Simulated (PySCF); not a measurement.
## What settings do to a single point of Sm2S3

The sound run of Sm2S3 (singlet in the valence; each metal's 4f electrons, 5 of them, lie in its core potential, out of spins and levels) uses PySCF 2.14.0, RKS r2SCAN, Sm lcecp-1-SVP with ECP51, S def2-SVP; non-relativistic Hamiltonian with scalar-relativistic core potentials where named; density fitting; no spin-orbit coupling, grid (50, 194), threshold 1e-8 Eh and 55 cycles, at the relaxed geometry:

```xyz
5

Sm    0.0000    0.0000    1.5943
Sm    0.0000    0.0000   -1.5943
S     2.0610    0.0000    0.0000
S    -1.0305    1.7849    0.0000
S    -1.0305   -1.7848    0.0000
```

There Sm1 has a Mulliken charge of 0.79 e and the dipole about the centre of mass is 0.00 D. Each run below changes one thing and starts from free metal ions and neutral atoms unless it says otherwise; with 55 cycles, smearing, a level shift and second-order steps follow where DIIS fails, and their cycles count. Energy shifts count from the sound run. On f atoms grids over 110 angular points are at least (60, 302).

| change | outcome | cycles | energy shift (eV) | largest force component (eV/Å) | charge on Sm1 (e) | dipole about the centre of mass (D) |
| --- | --- | --- | --- | --- | --- | --- |
| all coordinates × 0.94 | converged | 10 | 0.91 | 4.57 | 0.68 | 0.00 |
| cycle limit 5 | not converged | 5 | – | – | – | – |
| grid (40, 110) | converged | 10 | -0.0166 | 0.06 | 0.79 | 0.01 |
| S3 put 0.5 Å from Sm1, limit 100 cycles | converged | 13 | 1467.92 | 6434.30 | 0.62 | 8.04 |

Task: How does the run with this change end: threshold 0.0001?

Result: outcome converged, cycles 7, energy shift (eV) 0.0000, largest force component (eV/Å) 0.00, charge on Sm1 (e) 0.79, dipole about the centre of mass (D) 0.02.

Unsound on purpose, so not properties of the compound: S3 put 0.5 Å from Sm1, limit 100 cycles.

Forces carry noise of the integration grid, about 0.01 to 0.03 eV/Å.

No frequency check is given that shows the relaxed geometry to be a minimum. An lcecp potential fixes the number of 4f electrons, so in runs with it no electron can move into or out of that shell.

Time and hardware: 7 timed runs behind this (inputs of 5 atoms; 1 unconverged or failed) lasted 4 to 82 s of wall time each (median 14 s), on 2 threads of Arm Neoverse V1. The hosts were shared with other jobs.
